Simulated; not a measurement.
System: CH₃F₃Si, charge 0, singlet. CH3F3Si (trifluoro(methyl)silane, SMILES [Si](F)(F)(C)F).
B3LYP-D3(BJ)/def2-TZVP minimum from the program:
```
Si
F 1 1.5847
F 1 1.5847 2 107.11
F 1 1.5847 2 107.11 3 -114.64
C 1 1.8327 2 111.74 3 122.68
H 5 1.0910 1 110.56 2 60.00
H 5 1.0910 6 108.37 1 121.31
H 5 1.0910 6 108.37 7 117.39
```

Atomisation energy term by term, kcal/mol (programs: the program). Open shells are spin-unrestricted; no spin-orbit coupling. Cores are frozen in correlated methods. Rows without X2C or -DK are non-relativistic. CBS(X,Y): correlation extrapolated as X^-3, Hartree-Fock from the larger set. A bracket is a step between two methods taken in the basis named. '+ core + X2C': CCSD(T) terms for core correlation (cc-pwCVTZ, 1s frozen past Ne) and scalar relativity (cc-pVTZ-DK). For partners of very few electrons the exact lower level stands in for a higher one.

```
term                                                basis  kcal/mol
-----------------------  --------------------------------  --------
Hartree-Fock                                  cc-pV(Q+d)Z    625.42
CCSD correlation             CBS(cc-pV(T+d)Z,cc-pV(Q+d)Z)    184.60
(T)                          CBS(cc-pV(T+d)Z,cc-pV(Q+d)Z)     12.14
CCSDT(Q) - CCSD(T)                            cc-pV(D+d)Z      0.69
core correlation                                cc-pwCVTZ      1.45
scalar relativity                         X2C, cc-pVTZ-DK     -1.69
minus zero-point energy  B3LYP-D3(BJ)/def2-TZVP, harmonic    -28.95
sum: D0                                                       793.7
```
